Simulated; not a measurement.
An input meant for the cluster HgBr₂ (charge 0, singlet; atoms displaced at random, 0.08 Å in each coordinate).

```yaml
crystal:
  periodic: [false, false, false]
  atoms:
    - {symbol: Hg, position_ang: [-0.291254, -0.550394, -0.259840]}
    - {symbol: Br, position_ang: [-1.910395, 1.141769, 1.460275]}
    - {symbol: Br, position_ang: [2.184793, -0.515153, -1.047784]}
basis:
  gaussian: {orbitals: def2-TZVPD, fitting: {mean_field: cc-pVTZ-jkfit}, final_grid: {core_spheres: 20, valence_spheres: 16, degree: 47}}
hamiltonian: {xc: {name: TPSS}}
scf: {omitted_lower_state_checks: [starts]}
output: {forces: true}
```

```sh
$ dft run in.yaml --threads 4 --pin off --events-out ev --progress --plain --max-ram 3916MiB
```

Shortened log:

```
Error: YAML parse error: error: line 9 column 19: hamiltonian.xc: no functional is named "TPSS"; the names, which are not case-sensitive, are SVWN5, SPW92, PBE, PBE0, PBEsol, revPBE, revPBE0, RPBE, rPW86-PBE, HSE06, wPBEh, LC-wPBE, HISS, HF, BLYP, B3LYP, B3LYP5, BHLYP, CAM-B3LYP, r2SCAN, r2SCANh, r2SCAN0, r2SCAN50, B97, wB97, wB97X, wB97X-V, B97M-V, wB97M-V, B2PLYP, B2GP-PLYP, PBE0-DH, PBE-QIDH
  --> <input>:9:19
   |
 7 | basis:
 8 |   gaussian: {orbitals: def2-TZVPD, fitting: {mean_field: cc-pVTZ-jkfit}, final_grid…
 9 | hamiltonian: {xc: {name: TPSS}}
   |                   ^ hamiltonian.xc: no functional is named "TPSS"; the names, which are not case-sensitive, are SVWN5, SPW92, PBE, PBE0, PBEsol, revPBE, revPBE0, RPBE, rPW86-PBE, HSE06, wPBEh, LC-wPBE, HISS, HF, BLYP, B3LYP, B3LYP5, BHLYP, CAM-B3LYP, r2SCAN, r2SCANh, r2SCAN0, r2SCAN50, B97, wB97, wB97X, wB97X-V, B97M-V, wB97M-V, B2PLYP, B2GP-PLYP, PBE0-DH, PBE-QIDH
10 | scf: {omitted_lower_state_checks: [starts]}
11 | output: {forces: true}
   |
```

In this input the method's name isn't one that the program takes here. The program refused the input.

The run behind this (3 atoms in its input) lasted 0.05 s of wall time on 4 threads of Arm Neoverse V1. The host was shared with other jobs. The program was a development build.
